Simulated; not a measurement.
## Nudged elastic band run: ClF₅HOW

input.yaml

```yaml
crystal:
  periodic: [false, false, false]
  atoms:
    - { symbol: W, position_ang: [-0.005542, -0.063301, -0.203334] }
    - { symbol: Cl, position_ang: [-0.666203, -0.053157, 2.349417] }
    - { symbol: O, position_ang: [1.547228, -0.23107, 0.586506] }
    - { symbol: H, position_ang: [1.768101, -0.282075, 2.030417] }
    - { symbol: F, position_ang: [0.007697, 1.810113, -0.219189] }
    - { symbol: F, position_ang: [-1.900398, 0.117814, -0.043335] }
    - { symbol: F, position_ang: [-0.353726, -1.901756, -0.297649] }
    - { symbol: F, position_ang: [0.40252, -0.064836, -2.008315] }
    - { symbol: F, position_ang: [1.567423, -0.28363, 3.015783] }
magnetization:
  spin_polarized: true
  initial_magnetization: 1
basis:
  gaussian: { orbitals: def2-SVP }
hamiltonian:
  xc: pbe
neb:
  order_check: false
  images: 7
  f_tol: 0.05
  max_iterations: 60
  final_atoms:
    - { symbol: W, position_ang: [0.06591282, 0.014377, -0.55920941] }
    - { symbol: Cl, position_ang: [-0.53981529, 0.15354056, 3.25504798] }
    - { symbol: O, position_ang: [1.76324217, -0.20187296, 0.19818129] }
    - { symbol: H, position_ang: [2.00634274, -1.15379158, 0.3251697] }
    - { symbol: F, position_ang: [-0.05076449, 1.90925425, -0.55065346] }
    - { symbol: F, position_ang: [-1.30755258, -0.00983016, 0.71408248] }
    - { symbol: F, position_ang: [0.07677126, -1.90445297, -0.53498946] }
    - { symbol: F, position_ang: [0.17573155, 0.02773184, -2.40819257] }
    - { symbol: F, position_ang: [0.17723182, 0.21314602, 4.77086444] }
  initial_path:
    images:
      - { positions_ang: [[-0.005542, -0.063301, -0.203334], [-0.666203, -0.053157, 2.349417], [1.547228, -0.23107, 0.586506], [1.768101, -0.282075, 2.030417], [0.007697, 1.810113, -0.219189], [-1.900398, 0.117814, -0.043335], [-0.353726, -1.901756, -0.297649], [0.40252, -0.064836, -2.008315], [1.567423, -0.28363, 3.015783]] }
      - { positions_ang: [[0.00304073, -0.04920321, -0.15585767], [-0.52255139, -0.02817971, 2.41788252], [1.65202108, -0.18406127, 0.45882276], [1.89742337, -0.46186899, 1.54534131], [0.02200382, 1.81818152, -0.17674563], [-1.88003183, 0.09524536, -0.05712428], [-0.26713112, -1.8903687, -0.2175972], [0.33017748, -0.05975548, -1.97151665], [1.13214786, -0.19188753, 3.36709584]] }
      - { positions_ang: [[0.01162345, -0.03510543, -0.10838133], [-0.37889978, -0.00320242, 2.48634804], [1.75681416, -0.13705253, 0.33113951], [2.02674575, -0.64166298, 1.06026562], [0.03631064, 1.82625005, -0.13430226], [-1.85966567, 0.07267672, -0.07091356], [-0.18053624, -1.8789814, -0.13754541], [0.25783496, -0.05467495, -1.93471829], [0.69687273, -0.10014506, 3.71840868]] }
      - { positions_ang: [[0.02020618, -0.02100764, -0.060905], [-0.23524817, 0.02177487, 2.55481356], [1.86160724, -0.0900438, 0.20345627], [2.15606812, -0.82145697, 0.57518992], [0.05061746, 1.83431857, -0.09185889], [-1.8392995, 0.05010809, -0.08470285], [-0.09394136, -1.8675941, -0.05749361], [0.18549244, -0.04959443, -1.89791994], [0.26159759, -0.00840259, 4.06972152]] }
      - { positions_ang: [[0.0287889, -0.00690985, -0.01342866], [-0.09159656, 0.04675215, 2.62327908], [1.96640032, -0.04303506, 0.07577303], [2.28539049, -1.00125096, 0.09011423], [0.06492428, 1.84238709, -0.04941551], [-1.81893333, 0.02753945, -0.09849213], [-0.00734648, -1.85620679, 0.02255819], [0.11314992, -0.04451391, -1.86112159], [-0.17367755, 0.08333989, 4.42103436]] }
      - { positions_ang: [[0.03806988, -0.00158814, -0.14987385], [-0.20365124, 0.07344926, 2.78122131], [1.91561078, -0.08274454, 0.10637509], [2.21562855, -1.03938612, 0.1488781], [0.03600209, 1.85910388, -0.174725], [-1.69108814, 0.01819705, 0.10465152], [0.01368295, -1.86826834, -0.11682872], [0.12879533, -0.02645247, -1.99788933], [-0.08595021, 0.11579142, 4.50849188]] }
      - { positions_ang: [[0.04735086, 0.00373357, -0.28631903], [-0.31570592, 0.10014636, 2.93916353], [1.86482124, -0.12245401, 0.13697716], [2.14586661, -1.07752127, 0.20764197], [0.0070799, 1.87582067, -0.30003449], [-1.56324296, 0.00885464, 0.30779518], [0.03471239, -1.88032988, -0.25621563], [0.14444074, -0.00839103, -2.13465708], [0.00177713, 0.14824295, 4.5959494]] }
      - { positions_ang: [[0.05663184, 0.00905529, -0.42276422], [-0.4277606, 0.12684346, 3.09710575], [1.81403171, -0.16216349, 0.16757922], [2.07610467, -1.11565643, 0.26640584], [-0.02184229, 1.89253746, -0.42534397], [-1.43539777, -0.00048776, 0.51093883], [0.05574182, -1.89239142, -0.39560255], [0.16008615, 0.0096704, -2.27142483], [0.08950448, 0.18069449, 4.68340692]] }
      - { positions_ang: [[0.06591282, 0.014377, -0.55920941], [-0.53981529, 0.15354056, 3.25504798], [1.76324217, -0.20187296, 0.19818129], [2.00634274, -1.15379158, 0.3251697], [-0.05076449, 1.90925425, -0.55065346], [-1.30755258, -0.00983016, 0.71408248], [0.07677126, -1.90445297, -0.53498946], [0.17573155, 0.02773184, -2.40819257], [0.17723182, 0.21314602, 4.77086444]] }
```

Command:

```bash
$ dft run input.yaml --threads 4 --pin off --max-ram 5120MiB --backend cpu --events-out ev --progress --plain --runs-dir out
```

Output, in part (warnings, iteration lines, the closing report on the highest movable image, with atoms numbered from 0):

```
NEB end point (image 0): max|allowed force component| = 1.172e-2 eV/Å (the criterion of neb.relax_end_points is 1.000e-2)
NEB end point (image 8): max|allowed force component| = 2.775e-2 eV/Å (the criterion of neb.relax_end_points is 1.000e-2)
NEB iter   1: max|band force component| = 6.605e0 eV/Å  barrier→ = 3.5020 eV  barrier← = 1.2069 eV  Δτ_max = 0.2000 Å  (1774 SCF iters)
NEB iter   2: max|band force component| = 4.129e0 eV/Å  barrier→ = 2.5867 eV  barrier← = 0.2916 eV  Δτ_max = 0.2000 Å  (413 SCF iters)
NEB iter   3: max|band force component| = 2.386e0 eV/Å  barrier→ = 2.4775 eV  barrier← = 0.1823 eV  Δτ_max = 0.2000 Å  (327 SCF iters)
NEB iter   4: max|band force component| = 1.230e0 eV/Å  barrier→ = 2.4394 eV  barrier← = 0.1442 eV  Δτ_max = 0.2000 Å  (330 SCF iters)
NEB iter   5: max|band force component| = 9.401e-1 eV/Å  barrier→ = 2.4118 eV  barrier← = 0.1166 eV  Δτ_max = 0.2000 Å  (322 SCF iters)
NEB iter   6: max|band force component| = 6.641e-1 eV/Å  barrier→ = 2.4333 eV  barrier← = 0.1382 eV  Δτ_max = 0.1980 Å  (324 SCF iters)
NEB iter   7: max|band force component| = 5.200e-1 eV/Å  barrier→ = 2.4086 eV  barrier← = 0.1134 eV  Δτ_max = 0.1382 Å  (308 SCF iters)
NEB iter   8: max|band force component| = 2.930e-1 eV/Å  barrier→ = 2.3911 eV  barrier← = 0.0959 eV  CI = image 6  Δτ_max = 0.2000 Å  (304 SCF iters)
NEB iter   9: max|band force component| = 2.382e-1 eV/Å  barrier→ = 2.3598 eV  barrier← = 0.0646 eV  CI = image 6  Δτ_max = 0.2000 Å  (292 SCF iters)
NEB iter  10: max|band force component| = 2.855e-1 eV/Å  barrier→ = 2.3403 eV  barrier← = 0.0451 eV  CI = image 6  Δτ_max = 0.1015 Å  (293 SCF iters)
NEB iter  11: max|band force component| = 1.970e-1 eV/Å  barrier→ = 2.3440 eV  barrier← = 0.0488 eV  CI = image 6  Δτ_max = 0.0881 Å  (294 SCF iters)
NEB iter  12: max|band force component| = 4.281e-1 eV/Å  barrier→ = 2.3503 eV  barrier← = 0.0551 eV  CI = image 6  Δτ_max = 0.0439 Å  (293 SCF iters)
NEB iter  13: max|band force component| = 3.106e-1 eV/Å  barrier→ = 2.3459 eV  barrier← = 0.0507 eV  CI = image 6  Δτ_max = 0.0875 Å  (291 SCF iters)
NEB iter  14: max|band force component| = 2.935e-1 eV/Å  barrier→ = 2.3494 eV  barrier← = 0.0542 eV  CI = image 6  Δτ_max = 0.0822 Å  (331 SCF iters)
NEB iter  15: max|band force component| = 1.897e-1 eV/Å  barrier→ = 2.3463 eV  barrier← = 0.0511 eV  CI = image 6  Δτ_max = 0.0709 Å  (300 SCF iters)
NEB iter  16: max|band force component| = 1.121e-1 eV/Å  barrier→ = 2.3437 eV  barrier← = 0.0485 eV  CI = image 6  Δτ_max = 0.0261 Å  (280 SCF iters)
NEB iter  17: max|band force component| = 5.402e-2 eV/Å  barrier→ = 2.3432 eV  barrier← = 0.0480 eV  CI = image 6  Δτ_max = 0.0879 Å  (291 SCF iters)
NEB iter  18: max|band force component| = 6.648e-2 eV/Å  barrier→ = 2.3440 eV  barrier← = 0.0488 eV  CI = image 6  Δτ_max = 0.0440 Å  (296 SCF iters)
NEB iter  19: max|band force component| = 8.305e-2 eV/Å  barrier→ = 2.3448 eV  barrier← = 0.0497 eV  CI = image 6  Δτ_max = 0.0219 Å  (297 SCF iters)
NEB iter  20: max|band force component| = 5.583e-2 eV/Å  barrier→ = 2.3436 eV  barrier← = 0.0484 eV  CI = image 6  Δτ_max = 0.0092 Å  (292 SCF iters)
NEB iter  21: max|band force component| = 2.556e-2 eV/Å  barrier→ = 2.3434 eV  barrier← = 0.0482 eV  CI = image 6  Δτ_max = 0.0000 Å  (1188 SCF iters)
Total energy: -29964.87014012 eV, -1101.1886667309 hartree
Atom 0 at     0.013740     0.015368    -0.316664 Å, force    -0.025486     0.001101     0.011438 eV/Å
Atom 1 at    -0.609279     0.169521     2.790217 Å, force     0.005574     0.000510     0.004845 eV/Å
Atom 2 at     1.674258    -0.198375     0.528410 Å, force     0.012905    -0.001842     0.006061 eV/Å
Atom 3 at     1.993721    -1.130347     0.584751 Å, force    -0.005460    -0.002365    -0.004286 eV/Å
Atom 4 at    -0.152618     1.901400    -0.204478 Å, force    -0.002923    -0.002184    -0.002970 eV/Å
Atom 5 at    -1.722636    -0.110671     0.396149 Å, force     0.018255    -0.000588    -0.009506 eV/Å
Atom 6 at     0.022969    -1.901013    -0.338431 Å, force     0.000141     0.000438     0.000284 eV/Å
Atom 7 at     0.458767     0.158568    -2.107033 Å, force     0.001889     0.003220    -0.002006 eV/Å
Atom 8 at     0.688177     0.143651     3.877380 Å, force    -0.004896     0.001711    -0.003860 eV/Å
Dipole moment:     0.109436    -0.217020    -0.030547 e Å
```

The run converged. A vibrational analysis at the climbing image gives one clearly imaginary mode, 58i cm⁻¹: a first-order saddle point.

Final band (atoms are numbered from 1 in the order of the input):

| image | path coordinate (Å) | energy (kcal/mol) | W1–Cl2 (Å) | H4–F9 (Å) | Cl2–F9 (Å) |
| --- | --- | --- | --- | --- | --- |
| 0 | 0.00 | 0.0 | 2.64 | 1.01 | 2.34 |
| 1 | 0.54 | 8.3 | 2.47 | 1.46 | 2.23 |
| 2 | 1.07 | 18.6 | 2.40 | 2.13 | 2.19 |
| 3 | 1.61 | 24.9 | 2.38 | 2.83 | 2.17 |
| 4 | 2.14 | 29.5 | 2.38 | 3.46 | 2.16 |
| 5 | 2.68 | 45.5 | 2.62 | 3.73 | 2.02 |
| 6 | 3.21 | 54.0 | 3.17 | 3.76 | 1.69 |
| 7 | 3.98 | 53.3 | 3.61 | 4.32 | 1.68 |
| 8 | 4.74 | 52.9 | 3.86 | 5.00 | 1.68 |

Time of the run: 7.3 min on 4 threads of Intel(R) Xeon(R) CPU @ 2.60GHz (Ice Lake), on a shared host, peak memory 0.45 GiB.
